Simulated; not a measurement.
`C[Si](Cl)(Cl)Cl` + HI → `C[Si](Cl)(Cl)I` + HCl at 500 K and 1 bar (ligand exchange at the Si–Cl bond).

Computed with an electronic-structure code on PBE0-D4/def2-TZVP structures; ΔE is electronic, products minus reactants. CCSD(T)/CBS is the MP2 limit (def2-TZVPP, def2-QZVPP) plus CCSD(T) − MP2 in def2-TZVPP, frozen cores. This one scheme is used for every species. Elements past krypton have def2 core potentials. For I outer-core shells are correlated without core-valence functions, which leaves a few kJ/mol of doubt a bond.

| species | CCSD(T)/CBS energy (Eh) | H − E (kJ/mol) | S (J/(mol·K)) |
| --- | --- | --- | --- |
| `C[Si](Cl)(Cl)Cl` | -1708.45088 | 156.5 | 409.3 |
| HI | -298.03592 | 28.6 | 221.6 |
| `C[Si](Cl)(Cl)I` | -1546.10079 | 155.8 | 440.0 |
| HCl | -460.38127 | 32.5 | 201.9 |

H − E and S are ideal-gas, rigid-rotor, harmonic terms from PBE0-D4/def2-TZVP. 1 Eh = 2625.50 kJ/mol, R = 8.31446 J/(mol·K).

**Question.** By hand: ΔE, ΔH, ΔS and ΔG.

**Answer.** ΔE = (-1546.10079) + (-460.38127) − (-1708.45088) − (-298.03592) = 0.00474 Eh = 12.4 kJ/mol. Δ(H − E) = 155.8 + 32.5 − 156.5 − 28.6 = 3.2, so ΔH = 15.6 kJ/mol. ΔS = 440.0 + 201.9 − 409.3 − 221.6 = 11.0 J/(mol·K). ΔG = 15.6 − 500 × (11.0)/1000 = 10.1 kJ/mol.

**Question.** By hand: the equilibrium constant, and the temperature at which ΔG would vanish if ΔH and ΔS stayed fixed.

**Answer.** log₁₀ K = −ΔG/(RT ln 10) = -1.1. ΔG = 0 at ΔH/ΔS = 1418 K, though so small a ΔS makes that figure unsure.

TΔS isn't small against ΔH here. A doubt of 5 kJ/mol in ΔE shifts log₁₀ K by 0.5 here. These are equilibria of isolated gas molecules and say nothing of rates. Largest T1 diagnostic: 0.009 (customary marks: 0.02 for closed shells, 0.045 for open ones).

Wall-clock times of runs on species here (2 to 8 atoms): PBE0-D4/def2-TZVPP single point (4 runs), 0.2 to 3.7 s each on 2 to 4 threads; PBE0-D4/def2-TZVP relaxation (4 runs), 0.65 to 20 s each on 2 to 4 threads; MP2/def2-QZVPP single point (2 runs), 13 s each on 4 threads; PBE0-D4/def2-TZVP vibrational analysis (4 runs), 1.5 to 96 s each on 2 to 4 threads. The processor was Intel Xeon Platinum 8581C (where recorded). Some hosts were shared, so the times are rough. The program was a development build.
